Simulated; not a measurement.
The numbers below are computed, except where a source is named.
Rn IV, 83 electrons, occupied as [Hg] 6p3.

Level of theory: Dirac Kohn-Sham, LDA (Slater exchange, Perdew-Wang correlation), spin-unpolarised, spherical densities, point nucleus; open shells fill j = l - 1/2 first (a radial shooting solver on a logarithmic mesh with Libxc functionals).

Energy parts (eV):
| part | energy |
|---|---|
| total | -642375.65 |
| kinetic | 762360.91 |
| electron-nucleus | -1635730.12 |
| Hartree | 242176.90 |
| exchange-correlation | -11183.33 |

Orbitals (lengths in bohr, moments of r in powers of bohr; r(max) is where P^2 peaks):
orbital  occ.  eigenvalue (eV)    r(max)  small-component weight
1s1/2       2        -98411.38  0.009120                1.09e-01
2s1/2       2        -17929.09   0.05366                2.54e-02
2p1/2       2        -17251.97   0.03890                2.55e-02
2p3/2       4        -14503.11   0.04709                2.21e-02
3s1/2       2        -4419.076    0.1511                8.60e-03
3p1/2       2        -4112.109    0.1404                8.56e-03
3p3/2       4        -3490.471    0.1569                7.56e-03
3d3/2       4        -2992.051    0.1212                7.45e-03
3d5/2       6        -2861.859    0.1257                7.19e-03
4s1/2       2        -1075.848    0.3380                3.03e-03
4p1/2       2        -940.7477    0.3347                2.94e-03
4p3/2       4        -784.2212    0.3676                2.55e-03
4d3/2       4        -565.5957    0.3570                2.34e-03
4d5/2       6        -536.4413    0.3668                2.25e-03
4f5/2       6        -250.7264    0.3182                1.90e-03
4f7/2       8        -243.6792    0.3226                1.86e-03
5s1/2       2        -231.5659    0.7199                8.90e-04
5p1/2       2        -182.4726    0.7479                8.00e-04
5p3/2       4        -149.4454    0.8223                6.74e-04
5d3/2       4         -79.1284    0.9200                4.87e-04
5d5/2       6         -74.6423    0.9472                4.60e-04
6s1/2       2         -50.6049     1.618                1.89e-04
6p1/2       2         -37.9737     1.804                1.46e-04
6p3/2       1         -33.1313     2.004                1.21e-04
6d3/2       0         -18.5306     2.698                6.67e-05
7s1/2       0         -18.1321     3.595                5.22e-05
6d5/2       0         -18.0528     2.772                6.43e-05
5f5/2       0         -14.5745     1.806                9.64e-05
5f7/2       0         -14.3977     1.856                9.23e-05

The highest occupied level is 6p3/2 at -33.131 eV. The density falls to 0.001 e/bohr^3 at r = 3.72 bohr.

Timing: the run behind this took 0.16 s (wall time) on one thread (processor not recorded).
